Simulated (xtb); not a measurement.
C₆H₁₄N, doublet, at a GFN2-xTB geometry; xtb 6.7.1 with GFN2-xTB with ALPB(cs2).

xtb was given this input:
```
$ xtb mol.xyz --gfn 2 --uhf 1 --alpb cs2 --json

# file mol.xyz
21

C      1.96947694     1.05432137     0.54530819
C      1.17697273    -0.25046949     0.30043044
C      2.04005268    -1.22158583    -0.51083150
N      0.01886274     0.06917436    -0.43041725
C     -1.20162817     0.16005189     0.26216668
C     -2.00560650     1.34790849    -0.27517439
C     -1.99417056    -1.14487901     0.01816032
H      2.19752535     1.52100643    -0.40856446
H      1.37713699     1.74408608     1.14180353
H      2.89349561     0.82819403     1.07115371
H      0.94677333    -0.69003066     1.29210351
H      1.51147537    -2.16124626    -0.64982481
H      2.97724953    -1.41420536     0.00556632
H      2.24630767    -0.79444006    -1.48770249
H     -1.06288572     0.26421772     1.35739326
H     -2.98598019     1.38218787     0.19365319
H     -2.12192655     1.25057648    -1.35047327
H     -1.48003014     2.27656372    -0.06770443
H     -1.44546084    -1.99464657     0.41723600
H     -2.13362200    -1.28665697    -1.04960668
H     -2.96268030    -1.08191145     0.50752885
```

It wrote (shortened):

```
   ID    Z sym.   atoms
    1    6 C      1-3, 5-7
    2    7 N      4
    3    1 H      8-21

           -------------------------------------------------
          |                Calculation Setup                |
           -------------------------------------------------

           -------------------------------------------------
          |                 G F N 2 - x T B                 |
           -------------------------------------------------

      * Solvation model:               ALPB
        Solvent                        cs2
        Parameter file                 internal GFN2-xTB/ALPB
        Dielectric constant                2.6400E+00
        Reference state                gsolv [1 M gas/solution]
        Free energy shift                  4.9805E-03 Eh       3.1253E+00 kcal/mol
        Temperature                        2.9815E+02 K
        Density                            1.2600E+00 kg/L
        Solvent mass                       7.6140E+01 g/mol
        Interaction kernel             P16
        Born radius scaling (c1)           1.3548E+00
        Born radii integrator          GBOBC
        Born offset                        0.0000E+00 a0       0.0000E+00 AA
        H-bond correction              false
        Ion screening                  false
        Surface tension                    1.0000E-05 Eh       1.5569E+01 dyn/cm
        Grid points                               230 per atom

          ...................................................
          :                      SETUP                      :
          :.................................................:
          :  # basis functions                  42          :
          :  # atomic orbitals                  42          :
          :  # shells                           28          :
          :  # electrons                        43          :
          :  max. iterations                   250          :
          :  Hamiltonian                  GFN2-xTB          :
          :  restarted?                      false          :
          :  GBSA solvation                   true          :
          :  PC potential                    false          :
          :  electronic temp.          300.0000000     K    :
          :  accuracy                    1.0000000          :
          :  -> integral cutoff          0.2500000E+02      :
          :  -> integral neglect         0.1000000E-07      :
          :  -> SCF convergence          0.1000000E-05 Eh   :
          :  -> wf. convergence          0.1000000E-03 e    :
          :  Broyden damping             0.4000000          :
          :  net charge                          0          :
          :  unpaired electrons                  1          :
          ...................................................

 iter      E             dE          RMSdq      gap      omega  full diag
   1    -23.1359895 -0.231360E+02  0.264E+00   10.47       0.0  T
   2    -23.1676996 -0.317101E-01  0.146E+00   10.83       1.0  T
   3    -23.1689816 -0.128202E-02  0.598E-01   11.05       1.0  T
   4    -23.1691356 -0.153960E-03  0.884E-02   11.01       1.0  T
   5    -23.1691478 -0.122801E-04  0.460E-02   11.02       1.0  T
   6    -23.1691486 -0.724819E-06  0.950E-03   11.01       2.3  T
   7    -23.1691489 -0.370268E-06  0.226E-03   11.01       9.7  T
   8    -23.1691489 -0.664782E-08  0.590E-04   11.01      37.0  T
   9    -23.1691490 -0.134120E-08  0.142E-04   11.01     153.2  T

   *** convergence criteria satisfied after 9 iterations ***

         :::::::::::::::::::::::::::::::::::::::::::::::::::::
         ::                     SUMMARY                     ::
         :::::::::::::::::::::::::::::::::::::::::::::::::::::
         :: total energy             -22.850042707999 Eh    ::
         :: total w/o Gsasa/hb       -22.841288799189 Eh    ::
         :: gradient norm              0.001690065728 Eh/a0 ::
         :: HOMO-LUMO gap             11.014237525038 eV    ::
[...]
     2   6 C        3.792     0.078    19.297     6.256
     3   6 C        3.759    -0.108    22.609     6.779
     4   7 N        1.844    -0.273    27.927     7.832
     5   6 C        3.792     0.078    19.297     6.256
     6   6 C        3.759    -0.108    22.609     6.779
     7   6 C        3.758    -0.098    22.422     6.751
     8   1 H        0.925     0.053     2.287     2.365
     9   1 H        0.925     0.038     2.476     2.461
    10   1 H        0.925     0.044     2.396     2.421
    11   1 H        0.922    -0.002     3.098     2.753
    12   1 H        0.925     0.040     2.451     2.448
    13   1 H        0.925     0.038     2.471     2.458
    14   1 H        0.925     0.054     2.273     2.358
    15   1 H        0.922    -0.002     3.098     2.753
    16   1 H        0.925     0.038     2.471     2.458
    17   1 H        0.925     0.054     2.273     2.358
    18   1 H        0.925     0.040     2.451     2.448
    19   1 H        0.925     0.038     2.476     2.461
    20   1 H        0.925     0.053     2.287     2.365
    21   1 H        0.925     0.044     2.396     2.421

 Mol. C6AA /au·bohr⁶  :       3029.886140
 Mol. C8AA /au·bohr⁸  :      62782.558149
 Mol. α(0) /au        :         81.928918

Wiberg/Mayer (AO) data.
largest (>0.10) Wiberg bond orders for each atom

 ---------------------------------------------------------------------------
     #   Z sym  total        # sym  WBO       # sym  WBO       # sym  WBO
 ---------------------------------------------------------------------------
     1   6 C    3.987 --     9 H    0.988     8 H    0.987    10 H    0.981
                             2 C    0.933
     2   6 C    3.988 --     4 N    1.107     3 C    0.978    11 H    0.946
                             1 C    0.933
     3   6 C    3.994 --    12 H    0.987    14 H    0.986    13 H    0.984
                             2 C    0.978
     4   7 N    2.508 --     2 C    1.107     5 C    1.107
     5   6 C    3.988 --     4 N    1.107     6 C    0.978    15 H    0.946
                             7 C    0.933
     6   6 C    3.994 --    18 H    0.987    17 H    0.986    16 H    0.984
                             5 C    0.978
     7   6 C    3.987 --    19 H    0.988    20 H    0.987    21 H    0.981
                             5 C    0.933
     8   1 H    0.997 --     1 C    0.987
     9   1 H    0.999 --     1 C    0.988
    10   1 H    0.997 --     1 C    0.981
    11   1 H    1.000 --     2 C    0.946
    12   1 H    0.998 --     3 C    0.987
    13   1 H    0.998 --     3 C    0.984
    14   1 H    0.997 --     3 C    0.986
    15   1 H    1.000 --     5 C    0.946
    16   1 H    0.998 --     6 C    0.984
    17   1 H    0.997 --     6 C    0.986
    18   1 H    0.998 --     6 C    0.987
    19   1 H    0.999 --     7 C    0.988
    20   1 H    0.997 --     7 C    0.987
    21   1 H    0.997 --     7 C    0.981
 ---------------------------------------------------------------------------

Topologies differ in total number of bonds
Writing topology from bond orders to xtbtopo.mol

molecular dipole:
                 x           y           z       tot (Debye)
 q only:       -0.005      -0.019       0.119
   full:       -0.023      -0.085       0.532       1.371
molecular quadrupole (traceless):
                xx          xy          yy          xz          yz          zz
 q only:        3.103       0.221      -0.695       0.280       0.295      -2.408
  q+dip:        2.976       0.201      -1.460       0.230       0.020      -1.515
   full:        3.150       0.277      -0.690       0.293       0.306      -2.460

           -------------------------------------------------
          | TOTAL ENERGY              -22.850042707999 Eh   |
          | GRADIENT NORM               0.001690065728 Eh/α |
          | HOMO-LUMO GAP              11.014237525038 eV   |
           -------------------------------------------------

normal termination of xtb
```
